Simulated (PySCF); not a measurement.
## Löwdin shares of the frontier orbitals

Compound: C5H8F2O.
Cartesian coordinates in Å at the GFN2-xTB level; atoms count from 1:
```
atom  x, y, z in Å
C1    -2.1615   -1.3541    0.1562
C2    -1.2674   -0.5809   -0.4277
C3    -0.0506   -0.0373    0.2647
C4    -0.2992    1.4197    0.6996
F5    -1.2768    1.4483    1.6593
O6     1.0392   -0.1009   -0.6563
C7     2.2890   -0.1676   -0.1244
F8     2.7045    1.0480    0.3851
H9    -2.0634   -1.6620    1.1843
H10   -3.0381   -1.6970   -0.3650
H11   -1.3664   -0.2655   -1.4558
H12    0.1787   -0.6326    1.1615
H13    0.5974    1.8657    1.1391
H14   -0.6480    2.0210   -0.1451
H15    2.3718   -0.8789    0.7147
H16    2.9832   -0.4171   -0.9341
```

Method: TDDFT CAM-B3LYP/def2-SVPD, vertical, gas phase, core orbitals frozen in the response in PySCF.

Kohn–Sham orbitals with the atoms that hold most of them (Löwdin shares over 4%, at most four atoms; ? is withheld):

```tsv
orbital	ε (eV)	atoms
HOMO-3	-11.12	F5 18%, F8 17%, O6 12%, C7 12%
HOMO-2	-11.00	O6 23%, C3 13%, F5 10%, C4 9%
HOMO-1	-10.27	?
HOMO	-9.36	?
LUMO	0.95	C1 32%, C2 28%, H9 6%, C4 6%
LUMO+1	1.41	C7 25%, H15 13%, H16 9%, O6 9%
LUMO+2	1.79	H11 14%, O6 13%, H14 12%, C2 11%
```

**Question.** Give the leading atoms of the HOMO-1.

**Answer.** O6 (bonded to 2 C) 44%; C3 (bonded to 2 C, O and H) 11%; F5 (bonded to C) 8%; C4 (bonded to C, F and 2 H) 8%. By element: oxygen 44%, carbon 19% or more, fluorine 8% or more.

**Question.** Which atoms hold the HOMO, and with what shares?

**Answer.** C1 (bonded to C and 2 H) 37%; C2 (bonded to 2 C and H) 35%; C3 (bonded to 2 C, O and H) 6%; C4 (bonded to C, F and 2 H) 6%.

**Question.** The HOMO–LUMO gap is 10.31 eV. Where does the response calculation put the lowest singlet, and from which orbitals?

**Answer.** S1 is at 7.44 eV (f = 0.297), 2.87 eV below the gap, made of HOMO→LUMO (84%), HOMO-1→LUMO (10%). Without the coupling terms of the response equations the lowest excitation would equal the gap.

Next come S2 at 7.82 eV (f 0.031), HOMO-1→LUMO (49%), HOMO→LUMO+3 (10%), HOMO-2→LUMO (10%); S3 at 7.95 eV (f 0.122), HOMO→LUMO+3 (27%), HOMO→LUMO+1 (22%), HOMO→LUMO+2 (18%); S4 at 8.10 eV (f 0.017), HOMO→LUMO+2 (57%), HOMO→LUMO+1 (18%); S5 at 8.39 eV (f 0.051), HOMO-2→LUMO (39%), HOMO-1→LUMO (20%), HOMO-4→LUMO (15%).

One conformer stands for the species.

Timing: the TDDFT CAM-B3LYP/def2-SVPD run behind this (16 atoms in its input) took 1.8 min (wall time) on one thread of Arm Neoverse N1, with a peak memory of 1 GiB. The host was shared, so the time is rough.
